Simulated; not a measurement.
Input (PBE0/STO-3G):

Input:
```yaml
crystal:
  periodic: [false, false, false]
  atoms:
    - {symbol: O, position_ang: [-0.35430591, 1.36020506, 0.13305980]}
    - {symbol: S, position_ang: [-0.23161050, -0.04337790, -0.35678804]}
    - {symbol: O, position_ang: [-0.87606018, -1.00492282, 0.56807944]}
    - {symbol: O, position_ang: [1.48814623, -0.30474803, -0.07230899]}
    - {symbol: H, position_ang: [1.64352704, 0.28977270, 0.67796676]}
basis:
  gaussian:
    orbitals: STO-3G
hamiltonian:
  xc: {name: PBE0}
total_charge: -1
```

Output:

```
WARN dft: RAYON_NUM_THREADS=1 ignored (pool sized by the plan → 1); use --threads N
Functional definition: PBE0
integrals: 0.01 GiB planned
330 factors; integrals over basis functions are off by at most 1.9e-5 eV
mean field: 0.08 GiB planned
mean field evaluation 1: about -16760.8656 eV, gradient 4.2e1 eV
mean field evaluation 2: about -16756.8436 eV, gradient 5.5e1 eV
mean field evaluation 4: about -16767.5611 eV, gradient 5.8e-1 eV
mean field evaluation 8: about -16767.6080 eV, gradient 1.9e-2 eV
mean field -16767.60804827 eV, -616.1982302812 hartree, gradient 3.4e-5 eV, S^2 0.000000; 0 other end points of the search recorded, 0 dependent functions left out
reference -16767.60805617 eV, -616.1982305713 hartree; 21, 21 occupied and 4, 4 virtual orbitals, 330 factors
Total energy: -16767.60805617 eV, -616.1982305713 hartree
```
